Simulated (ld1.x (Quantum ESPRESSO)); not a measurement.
**BLYP PAW dataset for einsteinium (Es), scalar-relativistic all-electron reference.**

* Element: Es (Z = 99)
* Generator: ld1.x (Quantum ESPRESSO) 7.5
* Type: PAW
* Functional: BLYP
* Relativity: scalar-relativistic
* Frozen core: [Xe] 4f14 5d10
* Valence charge: 21
* Reference configuration: 5f10.5 6s2 6p6 6d0.5 7s2 7p0
* Partial waves: 6s (bound): rcut 1.85, rcutus 2.00 bohr; 7s (bound): rcut 1.85, rcutus 2.00 bohr; 6p (bound): rcut 2.45, rcutus 2.80 bohr; 7p (bound, empty): rcut 2.45, rcutus 2.80 bohr; 6d (bound): rcut 3.70, rcutus 4.65 bohr; 6d channel at 2.7 Ry: rcut 3.70, rcutus 4.65 bohr; 5f (bound): rcut 0.80, rcutus 1.05 bohr; 5f channel at 3.2 Ry: rcut 0.80, rcutus 1.05 bohr
* Local potential: all-electron potential smoothed inside 4.30 bohr (lloc = -1)
* Core correction: a·sin(br)/r model core inside 0.95 bohr
* Augmentation charge: PSQ, inside the norm-conserving radii

Calculated quality:

```
Cutoffs needed                            : 180 Ry and 300 Ry (the cutoffs (Ry, on a coarse ladder) from which the occupation-weighted sum of valence levels, in a spherical-Bessel basis at the reference potential, stays within 10 and 1 mRy of its value at 400 Ry)
Ghost test                                : no extra level below or beside the all-electron valence levels (s, p, d, f tested) (spherical-Bessel basis up to 400 Ry, 20 bohr box)
Configuration tests                       : test run stopped at test 2 of 7 (negative rho), 1 before it not solved; not counted: 5f11 6s2 6p6 6d0 7s2 7p0 (solver errors, printed error -3788 eV)
Lowest eigenvalue of the overlap operator : 0.08 (p channel)
Density cutoff estimated by the generator : 1041 Ry
```

Generation and tests took about 2.3 s on one core of a shared server CPU.
